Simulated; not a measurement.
## Worked example: the barrier

An elementary step of C₂H₉ClSi, singlet (C₂H₈Si (CC[SiH3]) + HCl → SiH₃Cl ([SiH3][Cl]) + C₂H₆ (CC); bonds formed: Si1–Cl8, C2–H7; bonds broken: Si1–C2, H7–Cl8). “Start” is the structure reached by relaxing down from the saddle towards the reactants; PBE0-D4/def2-TZVP structures. The saddle:

Si1  (-0.659, 0.206, 1.294)
C2  (0.784, 0.102, -0.284)
C3  (0.206, -0.913, -1.252)
H4  (-0.246, 0.959, 2.489)
H5  (-2.057, 0.110, 0.842)
H6  (-0.268, -1.213, 1.583)
H7  (0.086, 1.114, -0.025)
Cl8  (-0.877, 2.568, 0.266)
H9  (1.340, 0.879, -0.829)
H10  (1.504, -0.299, 0.432)
H11  (-0.275, -1.743, -0.730)
H12  (-0.533, -0.442, -1.902)
H13  (0.994, -1.329, -1.883)
(Å)

Program: an electronic-structure code. Basis: def2-TZVPP and def2-QZVPP. Cores are frozen in the correlated methods.

Energies in eV:

| quantity | saddle | start |
| --- | --- | --- |
| Hartree–Fock, triple zeta (X = 3) | -22568.48411 | -22570.83307 |
| Hartree–Fock, quadruple zeta (X = 4) | -22569.20300 | -22571.54107 |
| MP2 correlation, X = 3 | -19.66011 | -19.07669 |
| MP2 correlation, X = 4 | -21.12167 | -20.48545 |
| CCSD(T) correlation, X = 3 | -22.17538 | -21.70249 |

Question: Work out the barrier at the basis limit: extrapolate Hartree–Fock as E(X) = E∞ + A exp(−7.88 √X) and the MP2 correlation as E(X) = E∞ + B X^−2.97 (the exponents that Neese and Valeev fitted for def2-TZVPP and QZVPP), then add CCSD(T) − MP2 in triple zeta.

Answer: Each step is linear, so take the differences first (saddle − start): Hartree–Fock 2.34896 (X = 3) and 2.33807 (X = 4); MP2 correlation -0.58342 and -0.63622; CCSD(T) correlation -0.47289.
Two points give E∞ = E(4) + w [E(4) − E(3)], with w = 1/(exp(7.88 (2 − √3)) − 1) = 0.1377 for Hartree–Fock and w = 1/((4/3)^2.97 − 1) = 0.7407 for the correlation.
Hartree–Fock: 2.33807 + 0.1377 × (-0.01089) = 2.3366 eV.
MP2 correlation: -0.63622 + 0.7407 × (-0.05280) = -0.6753 eV.
CCSD(T) − MP2: -0.47289 − (-0.58342) = 0.1105 eV.
Sum: 2.3366 + (-0.6753) + 0.1105 = 1.7718 eV, or 40.86 kcal/mol. Plain CCSD(T) in triple zeta gives 1.8761 eV, so the larger basis shifts the result by -0.1043 eV.

No T1 diagnostic of these runs exceeds 0.011.

Labels in which every atom is bracketed show which atoms are joined, not bond orders.

For scale, one of the runs: CCSD(T)/def2-TZVPP, 272 basis functions, launched by `dft run in.yaml --threads 8 --pin off --events-out ev --progress --plain --max-ram 19148MiB`. Time: 23 s of wall clock on 8 CPU threads of an Intel Xeon 6975P-C; the host was shared. Peak host memory: 7.6 GiB.
